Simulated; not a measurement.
Reaction (formal exchange of groups at a C–Si bond): `O=C[SiH2]BO` + `CCl` → `O=CCCl` + `OB[SiH3]`

Gas-phase electronic energies from the program, PBE0-D4/def2-TZVP geometries. CBS: MP2 limit from def2 TZ/QZ plus the TZ coupled-cluster correction, frozen cores. This one scheme is used for every species. Functionals use def2-TZVPP. B3LYP here is the variant with VWN-RPA as its local correlation; programs differ in this. Each species was taken in one conformer, which may not be the lowest.

```tsv
level	ΔE (kJ/mol)	difference from CCSD(T)/CBS
PBE-D4	19.9	2.9
r2SCAN-D4	16.3	-0.7
PBE0-D4	15.7	-1.3
B3LYP-D4	18.2	1.2
ωB97X-V	13.6	-3.4
ωB97M-V	16.3	-0.7
B2PLYP	14.8	-2.2
PBE	17.8	0.8
r2SCAN	15.8	-1.2
PBE0	13.8	-3.2
B3LYP	14.8	-2.2
HF/def2-TZVPP	-0.3	-17.3
MP2/def2-TZVPP	13.2	-3.8
SCS-MP2/def2-TZVPP	11.4	-5.6
CCSD/def2-TZVPP	11.7	-5.3
CCSD(T)/def2-TZVPP	14.7	-2.3
HF/def2-QZVPP	-0.2	-17.2
MP2/def2-QZVPP	14.6	-2.4
SCS-MP2/def2-QZVPP	12.9	-4.1
HF/CBS(def2)	-0.2	-17.2
MP2/CBS(def2)	15.5	-1.5
CCSD/CBS(def2)	14.0	-3.0
CCSD(T)/CBS	17.0	0
```

Largest T1 diagnostic among the species: 0.017.

In def2-TZVPP, CCSD(T) changes the Hartree–Fock value by +15.0 kJ/mol (the triples alone add +3.0 kJ/mol) and MP2 changes it by +13.5 kJ/mol. From PBE to PBE0 (25 % exact exchange), in def2-TZVPP and without D4, ΔE moves by −4.0 kJ/mol.

CCSD(T)/CBS has its own doubt, a few kJ/mol and more with outer-core shells, so smaller differences from it don't rank the levels.

Wall times of runs on species here (5 to 10 atoms): PBE-D4/def2-TZVPP single point (4 runs), 1.4 to 2.3 s each on 2 to 4 threads; PBE0-D4/def2-TZVP vibrational analysis (3 runs), 16 to 60 s each on 2 threads. They ran on Arm Neoverse V1 or Arm Neoverse V2 (where recorded). Some hosts were shared with other jobs. The program was a development build.
